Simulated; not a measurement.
Reaction (formal exchange of groups at a B–O bond): `BO[SiH](S)Cl` + `BO[SiH](C)F` → `BBO[SiH](C)F` + `O[SiH](S)Cl`

Computed with an electronic-structure code on PBE0-D4/def2-TZVP structures; ΔE is electronic, products minus reactants. CBS: MP2 limit from def2 TZ/QZ plus the TZ coupled-cluster correction, frozen cores. DFT in def2-TZVPP. Each species was taken in one conformer, which may not be the lowest.

`BO[SiH](S)Cl`:

```xyz
9

B    -0.189    1.312    1.470
O    -0.147    0.946    0.169
Si   -0.242   -0.425   -0.715
S     1.676   -0.650   -1.577
Cl   -0.736   -2.040    0.440
H    -0.370    0.488    2.322
H    -0.044    2.474    1.719
H    -1.317   -0.265   -1.708
H     1.369   -1.841   -2.119
```

`BO[SiH](C)F`:

Cartesian coordinates in Å:
```
B -1.386 0.828 -1.633
O -0.676 0.774 -0.487
Si 0.695 -0.038 -0.067
C 0.503 -0.704 1.638
F 1.884 1.023 -0.092
H -2.346 1.544 -1.668
H -1.053 0.163 -2.579
H 0.997 -1.062 -1.094
H 0.273 0.101 2.340
H -0.310 -1.433 1.676
H 1.420 -1.197 1.967
```

`BBO[SiH](C)F`:

Z-matrix (Å, degrees):
```
Si
C 1 1.842
F 1 1.595 2 109.2
O 1 1.646 2 109.2 3 116.8
H 1 1.482 2 114.5 3 -120.2
H 2 1.092 1 110.7 3 60.1
H 2 1.093 1 110.5 3 -180.0
H 2 1.092 1 110.6 3 -60.1
B 4 1.360 1 131.6 2 140.1
B 9 1.670 4 123.6 1 177.4
H 9 1.216 4 118.0 1 -3.0
H 10 1.200 9 122.0 4 91.6
H 10 1.199 9 121.9 4 -93.1
```

`O[SiH](S)Cl`:

```xyz
7

O     0.149   -1.433   -0.875
Si   -0.048    0.116   -0.417
S     1.176    0.477    1.285
Cl   -1.995    0.546    0.078
H     0.015   -2.119   -0.217
H     0.296    0.932   -1.592
H     0.408    1.481    1.738
```

Question: Is it downhill or uphill in electronic energy at CCSD(T)/CBS, and by how much? (An estimate is asked.)

Answer: Computed: Uphill: ΔE = +36.8 kcal/mol.

Question: What do these levels give: r2SCAN-D4, PBE0-D4, ωB97X-V, ωB97M-V, B2PLYP, PBE, PBE0, MP2/def2-TZVPP, SCS-MP2/def2-TZVPP, CCSD(T)/def2-TZVPP, MP2/def2-QZVPP, HF/CBS(def2)? (An estimate is asked.)

Answer: the program gave: r2SCAN-D4 35.9, PBE0-D4 34.9, ωB97X-V 36.2, ωB97M-V 37.2, B2PLYP 37.8, PBE 33.7, PBE0 34.5, MP2/def2-TZVPP 38.7, SCS-MP2/def2-TZVPP 38.8, CCSD(T)/def2-TZVPP 37.3, MP2/def2-QZVPP 38.5, HF/CBS(def2) 39.4 kcal/mol.

Largest T1 diagnostic among the species: 0.012.

From PBE to PBE0 (25 % exact exchange), in def2-TZVPP and without D4, ΔE moves by +0.8 kcal/mol.

Wall-clock times of runs on species here (7 to 13 atoms): PBE0-D4/def2-TZVPP single point (4 runs), 1.1 to 4.2 s each; wB97X-V/def2-TZVPP single point (4 runs), 2.5 to 13 s each; B97M-V/def2-TZVPP single point (2 runs), 12 to 13 s each; MP2/def2-QZVPP single point (4 runs), 6.5 to 36 s each; PBE0-D4/def2-TZVP relaxation (4 runs), 12 to 53 s each; PBE0-D4/def2-TZVP vibrational analysis (2 runs), 1.8 to 3.7 min each. They ran on 2 to 4 threads of various AMD EPYC and Arm Neoverse processors. The hosts were shared with other jobs. The program was a development build.
